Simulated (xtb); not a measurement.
C5H6, charge +1, doublet, geometry from GFN2-xTB (a state made from the parent by changing its charge; the spin is typed, not shown lowest).

xtb was given this input:
```
$ xtb mol.xyz --gfn 2 --chrg 1 --uhf 1 --json

# file mol.xyz
11

C     -0.98790887     0.71868394    -0.17988334
C      0.34059255     1.13588000    -0.13658648
C      1.21963298    -0.02978501     0.09899907
C      0.25863393    -1.15051388     0.18522641
C     -1.03765990    -0.66921693     0.01546550
H     -1.84043208     1.35716711    -0.33774019
H      0.69208927     2.14820718    -0.25459189
H      1.82671568     0.07629131     1.00725328
H      1.95930614    -0.16875085    -0.69993736
H      0.53700300    -2.17822320     0.35435878
H     -1.93442621    -1.26498019     0.03133043
```

### Question
What does this run give for the partial charges in atom order, total energy?

### Answer

```yaml
partial_charges_in_atom_order: C1 0.02, C2 0.06, C3 -0.08, C4 0.06, C5 0.02, H6 0.14, H7 0.14, H8 0.17, H9 0.17, H10 0.14, H11 0.14
total_energy: -13.216322 Ha
```
